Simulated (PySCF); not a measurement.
PySCF input for LiCl, SMILES [Cl][Li], M06-2X/def2-TZVPD. The structure is a stationary point at PBE0-D3(BJ)/def2-TZVPD.

```python
import numpy as np
from pyscf import gto, scf, dft, lo
from pyscf.data import radii
from pyscf.prop.polarizability import rks as pol

mol = gto.M(
    atom='''
    Li    0.00000000    0.00000000   -1.71698905
    Cl    0.00000000    0.00000000    0.30299807
    ''',
    basis='def2-TZVPD',
    charge=0,
    spin=0,
    symmetry=True,
    symmetry_subgroup='C2v',
    max_memory=1600,
    verbose=4,
)
mf = dft.RKS(mol, xc='m06-2x').density_fit(auxbasis='def2-universal-jkfit')
mf.grids.level = 4
mf.conv_tol = 1e-10
mf.max_cycle = 100
mf.kernel()
mf.analyze()

# [left out here: the lines that compute and print the populations, bond orders and multipoles]
```

Output:

```
PySCF version 2.14.0

[INPUT] verbose = 4
[INPUT] num. atoms = 2
[INPUT] num. electrons = 20
[INPUT] charge = 0
[INPUT] spin (= nelec alpha-beta = 2S) = 0
[INPUT] symmetry True subgroup C2v
[INPUT] Mole.unit = angstrom
[INPUT] Symbol           X                Y                Z      unit          X                Y                Z       unit  Magmom
[INPUT]  1 Li     0.000000000000   0.000000000000  -1.716989050000 AA    0.000000000000   0.000000000000  -3.244639063377 Bohr   0.0
[INPUT]  2 Cl     0.000000000000   0.000000000000   0.302998070000 AA    0.000000000000   0.000000000000   0.572583368572 Bohr   0.0

nuclear repulsion = 13.3604999208708
point group symmetry = Coov, use subgroup C2v
symmetry origin: [0.00000000e+00 0.00000000e+00 3.77945222e-09]
symmetry axis x: [1. 0. 0.]
symmetry axis y: [0. 1. 0.]
symmetry axis z: [0. 0. 1.]
num. orbitals of irrep A1 = 29
num. orbitals of irrep A2 = 4
num. orbitals of irrep B1 = 15
num. orbitals of irrep B2 = 15
number of shells = 25
number of NR pGTOs = 95
number of NR cGTOs = 63
basis = def2-TZVPD
ecp = {}


******** <class 'pyscf.df.df_jk.DFSymAdaptedRKS'> ********
method = DFSymAdaptedRKS
initial guess = minao
damping factor = 0
level_shift factor = 0
DIIS = <class 'pyscf.scf.diis.CDIIS'>
diis_start_cycle = 1
diis_space = 8
diis_damp = 0
SCF conv_tol = 1e-10
SCF conv_tol_grad = None
SCF max_cycles = 100
direct_scf = False
XC library pyscf.dft.libxc version 7.1.2
    S. Lehtola, C. Steigemann, M. J. T. Oliveira, and M. A. L. Marques,  SoftwareX 7, 1–5 (2018)
XC functionals = m06-2x
    Y. Zhao and D. G. Truhlar,  Theor. Chem. Acc. 120, 215 (2008)
    Y. Zhao and D. G. Truhlar,  Theor. Chem. Acc. 120, 215 (2008)
radial grids:
    Treutler-Ahlrichs [JCP 102, 346 (1995); DOI:10.1063/1.469408] (M4) radial grids

becke partition: Becke, JCP 88, 2547 (1988); DOI:10.1063/1.454033
pruning grids: <function nwchem_prune>
grids dens level: 4
symmetrized grids: True
atomic radii adjust function: <function treutler_atomic_radii_adjust>
small_rho_cutoff = 0
Freeze 0 electrons in irreps []
    20 free electrons in irreps A1 A2 B1 B2
Set gradient conv threshold to 1e-05
Initial guess from minao.
tot grids = 56184
******** <class 'pyscf.df.df.DF'> ********
auxbasis = def2-universal-jkfit
init E= -467.6369295407
HOMO (B2) = -0.428678091523739  LUMO (A1) = -0.0777130090388809  gap/eV = 9.55025
cycle= 1 E= -467.759376856415  delta_E= -0.122  |g|= 0.32  |ddm|= 0.803
HOMO (B2) = -0.230999206816378  LUMO (A1) = -0.0607864314044591  gap/eV = 4.63173
cycle= 2 E= -467.77382527395  delta_E= -0.0144  |g|= 0.305  |ddm|= 0.613
HOMO (B1) = -0.303720119973045  LUMO (A1) = -0.0555504282351258  gap/eV = 6.75304
cycle= 3 E= -467.79514184849  delta_E= -0.0213  |g|= 0.0159  |ddm|= 0.253
HOMO (B2) = -0.310431842752259  LUMO (A1) = -0.0552406044221065  gap/eV = 6.94411
cycle= 4 E= -467.795195172211  delta_E= -5.33e-05  |g|= 0.00298  |ddm|= 0.0186
HOMO (B1) = -0.310880989604508  LUMO (A1) = -0.0548565430386283  gap/eV = 6.96678
cycle= 5 E= -467.795198216353  delta_E= -3.04e-06  |g|= 0.00132  |ddm|= 0.00546
HOMO (B2) = -0.310861525759583  LUMO (A1) = -0.0549343200811485  gap/eV = 6.96413
cycle= 6 E= -467.795198746359  delta_E= -5.3e-07  |g|= 0.000137  |ddm|= 0.00118
HOMO (B2) = -0.310835078601691  LUMO (A1) = -0.054951406225193  gap/eV = 6.96295
cycle= 7 E= -467.795198778278  delta_E= -3.19e-08  |g|= 2.71e-05  |ddm|= 0.000645
HOMO (B1) = -0.310831301250804  LUMO (A1) = -0.054959102932191  gap/eV = 6.96264
cycle= 8 E= -467.795198779184  delta_E= -9.06e-10  |g|= 2.55e-06  |ddm|= 0.000103
HOMO (B2) = -0.310831929271673  LUMO (A1) = -0.0549593633046115  gap/eV = 6.96265
cycle= 9 E= -467.795198779189  delta_E= -5.57e-12  |g|= 3.49e-07  |ddm|= 6.93e-06
HOMO (B2) = -0.310831877277069  LUMO (A1) = -0.0549592768477893  gap/eV = 6.96265
Extra cycle  E= -467.795198779188  delta_E= 1.25e-12  |g|= 1.42e-07  |ddm|= 5.89e-07
converged SCF energy = -467.795198779188
**** SCF Summaries ****
Total Energy =                        -467.795198779188013
Nuclear Repulsion Energy =              13.360499920870783
One-electron Energy =                 -673.826002115082247
Two-electron Energy =                  192.670303415023483
Two-electron Coulomb Energy =          222.874516376797175
DFT Exchange-Correlation Energy =      -30.204212961773685
HOMO-LUMO gap [eV] =                     6.962648102222349
Wave-function symmetry = A1
occupancy for each irrep:     A1   A2   B1   B2
                               6    0    2    2
**** MO energy ****
MO #1 (A1 #1), energy= -102.538473372624 occ= 2
MO #2 (A1 #2), energy= -9.70227064069514 occ= 2
MO #3 (A1 #3), energy= -7.42121681921596 occ= 2
MO #4 (B1 #1), energy= -7.42088290993456 occ= 2
MO #5 (B2 #1), energy= -7.42088290993456 occ= 2
MO #6 (A1 #4), energy= -2.19861207196132 occ= 2
MO #7 (A1 #5), energy= -0.805681430686423 occ= 2
MO #8 (A1 #6), energy= -0.335938006079058 occ= 2
MO #9 (B1 #2), energy= -0.310831877277073 occ= 2
MO #10 (B2 #2), energy= -0.310831877277069 occ= 2
MO #11 (A1 #7), energy= -0.0549592768477893 occ= 0
MO #12 (B1 #3), energy= 0.00275136192282588 occ= 0
MO #13 (B2 #3), energy= 0.0027513619228241 occ= 0
MO #14 (A1 #8), energy= 0.0254484026046811 occ= 0
MO #15 (A1 #9), energy= 0.0511301804595838 occ= 0
MO #16 (B1 #4), energy= 0.0739750354454394 occ= 0
MO #17 (B2 #4), energy= 0.0739750354454394 occ= 0
MO #18 (A1 #10), energy= 0.0912178678639499 occ= 0
MO #19 (B1 #5), energy= 0.104675900499345 occ= 0
MO #20 (B2 #5), energy= 0.104675900499348 occ= 0
MO #21 (A1 #11), energy= 0.17592312576911 occ= 0
MO #22 (A1 #12), energy= 0.241363735051206 occ= 0
MO #23 (A1 #13), energy= 0.246294258453347 occ= 0
MO #24 (A2 #1), energy= 0.246295144009753 occ= 0
MO #25 (B1 #6), energy= 0.275859002024125 occ= 0
MO #26 (B2 #6), energy= 0.275859002024124 occ= 0
MO #27 (A1 #14), energy= 0.302789616720084 occ= 0
MO #28 (B1 #7), energy= 0.548653430974177 occ= 0
MO #29 (B2 #7), energy= 0.548653430974179 occ= 0
MO #30 (A1 #15), energy= 0.56188010162553 occ= 0
MO #31 (B1 #8), energy= 0.590198630824597 occ= 0
MO #32 (B2 #8), energy= 0.590198630824599 occ= 0
MO #33 (A1 #16), energy= 0.713697502783534 occ= 0
MO #34 (A2 #2), energy= 0.713705236459361 occ= 0
MO #35 (A1 #17), energy= 0.725651874312185 occ= 0
MO #36 (B1 #9), energy= 0.735411941453092 occ= 0
MO #37 (B2 #9), energy= 0.735411941453091 occ= 0
MO #38 (A1 #18), energy= 0.861348450975843 occ= 0
MO #39 (A1 #19), energy= 1.0622222874435 occ= 0
MO #40 (A1 #20), energy= 1.48275180801248 occ= 0
MO #41 (A2 #3), energy= 2.02610102804821 occ= 0
MO #42 (A1 #21), energy= 2.02617291704376 occ= 0
MO #43 (B1 #10), energy= 2.04704908767412 occ= 0
MO #44 (B2 #10), energy= 2.04704908767413 occ= 0
MO #45 (A1 #22), energy= 2.09511603070349 occ= 0
MO #46 (A1 #23), energy= 2.19768213175398 occ= 0
MO #47 (A2 #4), energy= 2.19770679567891 occ= 0
MO #48 (B1 #11), energy= 2.20580485447539 occ= 0
MO #49 (B2 #11), energy= 2.20580485447539 occ= 0
MO #50 (B1 #12), energy= 2.20756271088294 occ= 0
MO #51 (B2 #12), energy= 2.20756271088295 occ= 0
MO #52 (B1 #13), energy= 2.38903178567 occ= 0
MO #53 (B2 #13), energy= 2.38903178567001 occ= 0
MO #54 (A1 #24), energy= 2.45100667287662 occ= 0
MO #55 (A1 #25), energy= 2.51046384382943 occ= 0
MO #56 (B1 #14), energy= 5.90301375443458 occ= 0
MO #57 (B2 #14), energy= 5.90301375443459 occ= 0
MO #58 (A1 #26), energy= 6.08018587006942 occ= 0
MO #59 (B1 #15), energy= 10.9298746021994 occ= 0
MO #60 (B2 #15), energy= 10.9298746021995 occ= 0
MO #61 (A1 #27), energy= 11.0203362890752 occ= 0
MO #62 (A1 #28), energy= 14.0450834383541 occ= 0
MO #63 (A1 #29), energy= 24.9510533543493 occ= 0
 ** Mulliken pop on meta-lowdin orthogonal AOs  **
 ** Mulliken pop  **
pop of  0 Li 1s           1.99922
pop of  0 Li 2s           0.11684
pop of  0 Li 3s           0.00030
pop of  0 Li 4s           0.00047
pop of  0 Li 5s           0.00011
pop of  0 Li 2px          0.00769
pop of  0 Li 2py          0.00769
pop of  0 Li 2pz          0.00576
pop of  0 Li 3px          0.00246
pop of  0 Li 3py          0.00246
pop of  0 Li 3pz          0.00754
pop of  0 Li 4px          0.00029
pop of  0 Li 4py          0.00029
pop of  0 Li 4pz          0.00001
pop of  0 Li 5px          0.00017
pop of  0 Li 5py          0.00017
pop of  0 Li 5pz          0.00320
pop of  1 Cl 1s           1.99999
pop of  1 Cl 2s           1.99976
pop of  1 Cl 3s           1.92946
pop of  1 Cl 4s           0.00190
pop of  1 Cl 5s           0.00024
pop of  1 Cl 6s           0.00014
pop of  1 Cl 2px          1.99998
pop of  1 Cl 2py          1.99998
pop of  1 Cl 2pz          1.99998
pop of  1 Cl 3px          1.97508
pop of  1 Cl 3py          1.97508
pop of  1 Cl 3pz          1.92427
pop of  1 Cl 4px          0.00757
pop of  1 Cl 4py          0.00757
pop of  1 Cl 4pz          0.00275
pop of  1 Cl 5px          0.00015
pop of  1 Cl 5py          0.00015
pop of  1 Cl 5pz          0.00075
pop of  1 Cl 6px          0.00013
pop of  1 Cl 6py          0.00013
pop of  1 Cl 6pz          0.00072
pop of  1 Cl 7px          0.00003
pop of  1 Cl 7py          0.00003
pop of  1 Cl 7pz          0.00022
pop of  1 Cl 3dxy         0.00000
pop of  1 Cl 3dyz         0.00336
pop of  1 Cl 3dz^2        0.00538
pop of  1 Cl 3dxz         0.00336
pop of  1 Cl 3dx2-y2      0.00000
pop of  1 Cl 4dxy         0.00000
pop of  1 Cl 4dyz         0.00208
pop of  1 Cl 4dz^2        0.00075
pop of  1 Cl 4dxz         0.00208
pop of  1 Cl 4dx2-y2      0.00000
pop of  1 Cl 5dxy         0.00000
pop of  1 Cl 5dyz         0.00092
pop of  1 Cl 5dz^2        0.00009
pop of  1 Cl 5dxz         0.00092
pop of  1 Cl 5dx2-y2      0.00000
pop of  1 Cl 4f-3         0.00000
pop of  1 Cl 4f-2         0.00000
pop of  1 Cl 4f-1         0.00009
pop of  1 Cl 4f+0         0.00017
pop of  1 Cl 4f+1         0.00009
pop of  1 Cl 4f+2         0.00000
pop of  1 Cl 4f+3         0.00000
 [note: PySCF takes these on meta-Lowdin orbitals]
 ** Mulliken atomic charges  **
charge of    0Li =      0.84533
charge of    1Cl =     -0.84533
Dipole moment(X, Y, Z, Debye):  0.00000,  0.00000, -7.06503
Mulliken charges [ 0.8599 -0.8599] spin [0. 0.]
lowdin charges [ 0.5892 -0.5892] spin [0. 0.]
meta_lowdin charges [ 0.8453 -0.8453] spin [0. 0.]
IAO charges [ 0.8749 -0.8749] spin [0. 0.]
bond order Li1-Cl2: Mayer 0.271, Wiberg (Lowdin) 0.876
dipole / D [ 0.     0.    -7.065] traceless quadrupole (Buckingham) / D A [[-7.1124  0.      0.    ]
 [ 0.     -7.1124  0.    ]
 [ 0.      0.     14.2248]]
ESP charges [ 0.7239 -0.7239]
Isotropic polarizability 25.6786942913
Polarizability anisotropy 1.47306932233
```

The run converged.

Cost: about 9 core-seconds (a rough figure).
